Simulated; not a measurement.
Values are calculated unless marked as measured or tabulated.
Neutral mendelevium inside a hard spherical wall (all orbitals vanish at R), configuration held at [Rn] 5f13 7s2 and not refilled when levels cross. Code: a radial shooting solver on a logarithmic mesh with Libxc functionals. Model: scalar-relativistic Kohn-Sham, PBE, spin-polarised, spherical densities, point nucleus; open shells are filled with parallel spins first (spin-orbit coupling, left out, can overturn this in heavy ions). Eigenvalues in eV for spin up, with the zero of energy where the potential of the charges vanishes at infinity; a dash marks a level that is unbound or too diffuse for the functional's potential to be trusted. A positive occupied level is held by the wall or, in an anion where self-interaction has pushed it up, behind a barrier. The pressure on the wall is -dE/dV.

| R (bohr) | E (hartree) | kinetic (hartree) | e(6s) | e(6p) | e(5f) | e(7s) | e(7p, empty) | e(6d, empty) | pressure (GPa) |
|---|---|---|---|---|---|---|---|---|---|
| free | -35654.0108 | 44093.917 | -62.266 | -25.427 | -5.666 | -4.106 | - | -0.394 | 0 |
| 20 | -35654.0108 | 44093.917 | -62.266 | -25.427 | -5.666 | -4.106 | -0.810 | -0.393 | < 0.0001 |
| 15 | -35654.0108 | 44093.917 | -62.265 | -25.426 | -5.665 | -4.105 | -0.784 | -0.381 | < 0.0001 |
| 12 | -35654.0106 | 44093.919 | -62.246 | -25.408 | -5.647 | -4.091 | -0.672 | -0.333 | 0.00329 |
| 8 | -35653.9994 | 44094.010 | -61.783 | -24.951 | -5.191 | -3.668 | 0.543 | 0.275 | 0.407 |
| 7 | -35653.9805 | 44094.130 | -61.312 | -24.491 | -4.726 | -3.152 | 1.693 | 0.850 | 1.42 |
| 4 | -35653.2784 | 44097.379 | -55.396 | -18.988 | 1.311 | 8.161 | 21.658 | 9.080 | 137 |
| 3.5 | -35652.5633 | 44100.593 | -51.819 | -15.591 | 5.183 | 17.127 | 35.508 | 14.455 | 402 |
| 2.5 | -35646.1256 | 44127.645 | -32.130 | 6.195 | 27.575 | 77.205 | 116.39 | 47.251 | 5820 |
| 2 | -35630.9066 | 44185.426 | -0.413 | 46.482 | 61.108 | 182.93 | 245.19 | 104.31 | 31700 |

Timing: 10 timed runs behind this took 0.34 to 0.44 s of wall time each (median 0.41 s), on one thread (processor not recorded).
